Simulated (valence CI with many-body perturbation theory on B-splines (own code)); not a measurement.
Values are calculated unless marked as measured or tabulated.
# A CI+MBPT run for At XLVII

Method: configuration interaction combined with many-body perturbation theory (CI+MBPT): three valence electrons over a frozen Dirac-Fock core [Kr], a basis of 9 s, 9 p, 10 d, 8 f, 5 g, 3 h, 1 i functions for each j, with the one-electron correlation potential Σ1 (screened to all orders), the two-electron term Σ2, the three-electron term Σ3, Breit, model QED; selected single and double excitations, second order for the rest (own B-spline code, finite nucleus).

Command, and the settings that its task file holds:

```sh
python run_cv.py task.json out
```

```
atom At  Z=85  mass_number=210  rms_radius_fm=5.5391
core [Kr]
valence 4d3
avg = 1
basis = L
breit = 1
cap = 40000
capref = 1200
cscale = 1
de = 0.0
dress = 1
eps = 2e-08
h = 0.27
hh = 1
l2 = 3
lcore = 6
maxit = 60
n2 = 5
natural = 1
nlev = 60
nno = [6, 6, 7, 6, 4, 3, 1]
nroot = 26
nsp = [3, 3, 3, 2, 1, 0, 0]
pt2 = 1
qed = 1
rpa = 1
s1 = 1
s2 = 1
s3 = 1
screen = 1
tol = 2e-05
```

Problem. Roughly how long does this run take on one core of Intel(R) Xeon(R) Platinum 8488C (Sapphire Rapids), and how much memory?

Solution. 66 s on 1 thread of Intel(R) Xeon(R) Platinum 8488C (Sapphire Rapids) (shared host), peak memory 0.57 GiB.

Log. The first blocks belong to the next ion, which gives the ionisation energy. Fields: 2J, parity (1 odd), roots, reference size, generating configurations, candidates as configurations/state functions, variational space P, stored matrix elements, Davidson steps; e2 is the range of second-order energies in hartree. The first line gives the box (bohr), its intervals, the orbitals and the steps of their self-consistent field. Window is the range of levels sought, series limit the energy at which the first omitted orbital would enter, core excitation an estimate of the first excitation out of the core, left out the lowest levels not solved, and shifts from estimates the range by which levels moved from their first estimate, all in cm⁻¹.

```
rmax 3.2 intervals 57 orbitals 81 references ['4d3', '4d2 4f', '4d 4f2', '4d2 5s', '4f3'] scf 3 t 1.7
2J=4 par=0 roots 2 ref 43 generators 2 cand 1141/1141 P 791/791 nnz 0 it 0
2J=4 par=0 roots 2 ref 43 generators 5 cand 393/393 P 976/976 nnz 0 it 0
   second order: generators 8 cand 208/208 e2 -0.00000 -0.00000
2J=0 par=0 roots 2 ref 13 generators 4 cand 348/348 P 321/321 nnz 0 it 0
2J=0 par=0 roots 2 ref 13 generators 4 cand 40/40 P 339/339 nnz 0 it 0
   second order: generators 6 cand 22/22 e2 -0.00000 -0.00000
2J=6 par=0 roots 2 ref 39 generators 2 cand 1144/1144 P 513/513 nnz 0 it 0
2J=6 par=0 roots 2 ref 39 generators 3 cand 670/670 P 660/660 nnz 0 it 0
   second order: generators 6 cand 523/523 e2 -0.00000 -0.00000
reference levels 697, estimated 19, window 1016031 1/cm; series limit 12402170, core excitation 1610719
2J=3 par=0 roots 5 ref 66 generators 7 cand 5973/15339 P 1870/5009 nnz 6.6e+06 it 5
2J=3 par=0 roots 5 ref 66 generators 10 cand 4135/10396 P 2470/6571 nnz 1e+07 it 4
   second order: generators 10 cand 3535/8834 e2 -0.00001 -0.00001
2J=5 par=0 roots 5 ref 80 generators 5 cand 6277/19573 P 1930/6083 nnz 9.8e+06 it 5
2J=5 par=0 roots 5 ref 80 generators 8 cand 4379/13570 P 2532/7960 nnz 1.5e+07 it 4
   second order: generators 9 cand 3777/11693 e2 -0.00002 -0.00001
2J=7 par=0 roots 3 ref 77 generators 2 cand 3162/9598 P 1777/5693 nnz 8.7e+06 it 4
2J=7 par=0 roots 3 ref 77 generators 6 cand 4496/15049 P 2347/7535 nnz 1.5e+07 it 5
   second order: generators 7 cand 3926/13207 e2 -0.00002 -0.00001
2J=9 par=0 roots 3 ref 66 generators 3 cand 2912/8593 P 1705/5344 nnz 7.9e+06 it 4
2J=9 par=0 roots 3 ref 66 generators 8 cand 4237/13821 P 2158/6814 nnz 1.2e+07 it 4
   second order: generators 9 cand 3784/12351 e2 -0.00001 -0.00001
2J=1 par=0 roots 2 ref 37 generators 2 cand 2598/4179 P 1534/2537 nnz 1.8e+06 it 4
2J=1 par=0 roots 2 ref 37 generators 6 cand 3624/5934 P 2084/3448 nnz 2.9e+06 it 4
   second order: generators 7 cand 3074/5023 e2 -0.00001 -0.00001
2J=11 par=0 roots 1 ref 44 generators 1 cand 2484/6824 P 1206/3496 nnz 3.8e+06 it 4
2J=11 par=0 roots 1 ref 44 generators 3 cand 4050/12306 P 1619/4716 nnz 6.3e+06 it 4
   second order: generators 4 cand 3637/11086 e2 -0.00002 -0.00002
left out: unestimated 2187035, estimated none, shifts from estimates -35 to 65
operators 4.1
```

The Davidson iterations converged.

The last digits are not significant, and no measured levels were compared; by estimate large intervals hold to a few tenths of a per cent, small ones and those within an open d or f shell to about a per cent. Only levels of the ground parity were solved; by the run's estimate the other parity begins above the list, which can be wrong where configurations are misplaced.

| Quantity | Value |
| --- | --- |
| Valence energy | -276.7389 hartree |
| Ionisation energy | 2440.5 eV (NIST: 2439 ± 4 eV (theoretical)) |
| Reference configurations for the orbitals | 4d3, 4d2 4f, 4d 4f2, 4d2 5s, 4f3 |
| Radial orbitals | 81 |
| Box radius | 3.177 bohr |
| Largest variational space | 7960 |
| Lowest levels | (4d3/2^3) J=3/2 0, (4d3/2^2 4d5/2) J=5/2 [a] 280200, (4d3/2^2 4d5/2) J=3/2 301940, (4d3/2^2 4d5/2) J=7/2 320710, (4d3/2^2 4d5/2) J=9/2 321070, (4d3/2^2 4d5/2) J=1/2 322940, (4d3/2^2 4d5/2) J=5/2 [b] 410460, (4d3/2 4d5/2^2) J=7/2 [a] 594640, (4d3/2 4d5/2^2) J=9/2 614260, (4d3/2 4d5/2^2) J=3/2 [a] 630180, (4d3/2 4d5/2^2) J=1/2 641800, (4d3/2 4d5/2^2) J=5/2 [a] 644890, (4d3/2 4d5/2^2) J=11/2 650920, (4d3/2 4d5/2^2) J=5/2 [b] 680710 cm⁻¹ |

Levels are named by their leading jj configuration (3d3/2^4 stands for four electrons in 3d with j = 3/2), which in mixed levels can hold well under half, so a name can repeat and another be missing. Letters in brackets count levels of one name in rising energy.
